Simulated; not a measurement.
All-electron atom: W3+ in [Xe] 4f14 5d2 6p1 (not the ground configuration).

All-electron calculation, scalar-relativistic Kohn-Sham, r2SCAN, spin-polarised, spherical densities, finite nucleus; open shells are filled with parallel spins first (spin-orbit coupling, left out, can overturn this in heavy ions); meta-GGA in the generalised Kohn-Sham scheme; Fermi nuclear charge, rms radius 5.3658 fm. Program: a radial shooting solver on a logarithmic mesh with Libxc functionals.

Energy parts (eV):
total: -439179.37
kinetic: 483780.16
electron-nucleus: -1083377.99
Hartree: 169186.48
exchange-correlation: -8768.02

Orbitals (lengths in bohr, moments of r in powers of bohr; r(max) is where P^2 peaks):
orbital  occ.  eigenvalue (eV)   r(max)      <r^2>
1s up       1        -69597.03  0.01146  0.0004632
1s down     1        -69597.02  0.01146  0.0004632
2s up       1        -12066.92  0.06565   0.007119
2s down     1        -12066.74  0.06565   0.007119
2p up       3        -10555.52  0.05389   0.005893
2p down     3        -10555.37  0.05388   0.005893
3s up       1        -2815.305   0.1851    0.04613
3s down     1        -2815.298   0.1851    0.04613
3p up       3        -2365.594   0.1832    0.04693
3p down     3        -2365.570   0.1832    0.04692
3d up       5        -1847.305   0.1495    0.03899
3d down     5        -1847.205   0.1495    0.03899
4s up       1        -613.6696   0.4207     0.2281
4s down     1        -613.5301   0.4207     0.2282
4p up       3        -465.5056   0.4411     0.2596
4p down     3        -465.3845   0.4411     0.2596
4d up       5        -276.7098   0.4523     0.3031
4d down     5        -276.5585   0.4524     0.3029
5s up       1        -115.3376   0.9634      1.272
5s down     1        -114.0475   0.9608      1.259
5p up       3         -78.4492    1.087      1.702
5p down     3         -76.6860    1.082      1.670
4f up       7         -67.9014   0.4300     0.4606
4f down     7         -67.5604   0.4298     0.4528
5d up       2         -35.6131    1.403      3.323
5d down     0         -32.6983    1.376      3.179
6p up       1         -23.1326    2.812      10.34

The highest occupied level is 6p up at -23.133 eV. The configuration is held as typed, so some empty levels lie below it. The spin density at the nucleus is -11.41 e/bohr^3 (1s -0.25, 2s -1.27, 3s 0.71, 4s 2.32, 5s -12.91). Summed over all electrons, <r^2> = 41.89 bohr^2, which gives a Langevin (diamagnetic) susceptibility term of -33.2 x 10^-6 cm^3/mol.

Timing: the run behind this needed 0.24 s of wall time on one thread (processor not recorded).
